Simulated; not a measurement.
`C[O][Al]([F])[SH]` + `C[SiH2]C(C)=S` → `C[O][Al]([CH3])[F]` + `C[SiH2]C(=S)S`  (redistribution)

Isolated molecules relaxed with PBE0-D4/def2-TZVP; ΔE leaves out vibrations. CCSD(T)/CBS is the MP2 limit (def2-TZVPP, def2-QZVPP) plus CCSD(T) − MP2 in def2-TZVPP, frozen cores. This one scheme is used for every species. Functionals use def2-TZVPP. B3LYP here is the variant with VWN-RPA as its local correlation; programs differ in this. Each species was taken in one conformer, which may not be the lowest.

```csv
level,ΔE (kJ/mol),difference from CCSD(T)/CBS
PBE-D4,62.0,-19.7
B3LYP-D4,71.2,-10.5
ωB97M-V,79.0,-2.7
B2PLYP,74.7,-7.0
PBE,62.6,-19.1
r2SCAN,69.9,-11.8
PBE0,74.5,-7.2
HF/def2-TZVPP,104.5,22.8
MP2/def2-TZVPP,77.3,-4.4
CCSD/def2-TZVPP,88.2,6.5
CCSD(T)/CBS,81.7,0
```

Largest T1 diagnostic among the species: 0.016.

In def2-TZVPP, CCSD(T) changes the Hartree–Fock value by −22.2 kJ/mol (the triples alone add −5.9 kJ/mol) and MP2 changes it by −27.2 kJ/mol. From PBE to PBE0 (25 % exact exchange), in def2-TZVPP and without D4, ΔE moves by +11.9 kJ/mol.

CCSD(T)/CBS has its own doubt, a few kJ/mol and more with outer-core shells, so smaller differences from it don't rank the levels.

Wall times of runs on species here (9 to 13 atoms): PBE-D4/def2-TZVPP single point (4 runs), 1.7 to 3.8 s each on 2 to 4 threads; PBE0-D4/def2-TZVP vibrational analysis (2 runs), 1.7 to 3.2 min each on 4 threads. They ran on various AMD EPYC and Arm Neoverse processors (where recorded). Some hosts were shared with other jobs. The program was a development build.
